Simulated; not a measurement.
Values are calculated unless marked as measured or tabulated.
Th2+, configuration [Rn] 5f1 6d1.

Level of theory: Dirac Kohn-Sham, relativistic LDA (MacDonald-Vosko exchange, VWN5 correlation), spin-unpolarised, spherical densities, finite nucleus; open shells fill j = l - 1/2 first; Fermi nuclear charge, rms radius 5.7848 fm (a radial shooting solver on a logarithmic mesh with Libxc functionals).

Energy parts (eV):
part                       energy
total                  -719630.35
kinetic                 866120.05
electron-nucleus      -1844288.33
Hartree                 268954.81
exchange-correlation    -10416.87

Orbitals (lengths in bohr, moments of r in powers of bohr; <r^-3> diverges for s and p1/2; r(90%) holds 90 % of the orbital's charge):
orbital  occ.  eigenvalue (eV)  <r^-3>   <1/r>      <r>  r(90%)
1s1/2       2        -108825.8       -   117.1  0.01418  0.0262
2s1/2       2        -20187.34       -   29.49  0.05875  0.0928
2p1/2       2        -19479.39       -   29.45  0.04769  0.0805
2p3/2       4        -16099.55   32280   22.15  0.05758  0.0936
3s1/2       2        -5068.386       -   10.77   0.1527   0.225
3p1/2       2        -4741.536       -   10.68   0.1436   0.217
3p3/2       4        -3966.464    7934   8.751   0.1614   0.242
3d3/2       4        -3436.611    1413   8.662   0.1393   0.217
3d5/2       6        -3276.457    1103   8.261   0.1446   0.223
4s1/2       2        -1279.406       -   4.616   0.3328   0.477
4p1/2       2        -1132.133       -   4.511   0.3313   0.481
4p3/2       4        -931.9922    2066   3.840   0.3673   0.531
4d3/2       4        -693.6217   343.4   3.662   0.3649   0.541
4d5/2       6        -656.3666   260.9   3.521   0.3758   0.557
4f5/2       6        -342.1188   63.42   3.247   0.3678   0.572
4f7/2       8        -332.5780   59.52   3.194   0.3733   0.580
5s1/2       2        -288.4798       -   2.033   0.7001   0.990
5p1/2       2        -232.0829       -   1.922   0.7305    1.04
5p3/2       4        -185.9656   473.9   1.675   0.8102    1.16
5d3/2       4        -103.0856   63.64   1.448   0.9175    1.34
5d5/2       6         -96.3033   47.67   1.396   0.9466    1.38
6s1/2       2         -55.5251       -  0.8527    1.556    2.21
6p1/2       2         -39.5134       -  0.7531    1.743    2.51
6p3/2       4         -31.9972   74.84  0.6539    1.970    2.84
7s1/2       0         -14.4036       -  0.3486    3.639    5.15
6d3/2       1         -14.2001   5.678  0.4494    2.814    4.18
5f5/2       1         -14.1035   4.289  0.8245    1.633    2.69
6d5/2       0         -13.6037   4.185  0.4326    2.913    4.32
5f7/2       0         -13.5000   3.897  0.8021    1.681    2.77
7p1/2       0         -10.7331       -  0.2971    4.259    6.05
7p3/2       0          -9.4960   12.94  0.2688    4.698    6.66

The highest occupied level is 5f5/2 at -14.104 eV. The configuration is held as typed, so some empty levels lie below it. The electron density at the nucleus is 5.126e+06 e/bohr^3. The density falls to 0.001 e/bohr^3 at r = 4.13 bohr. Summed over all electrons, <r^2> = 62.63 bohr^2, which gives a Langevin (diamagnetic) susceptibility term of -49.6 x 10^-6 cm^3/mol.

Time and hardware: the calculation behind this took 0.28 s of wall time on one thread (processor not recorded).
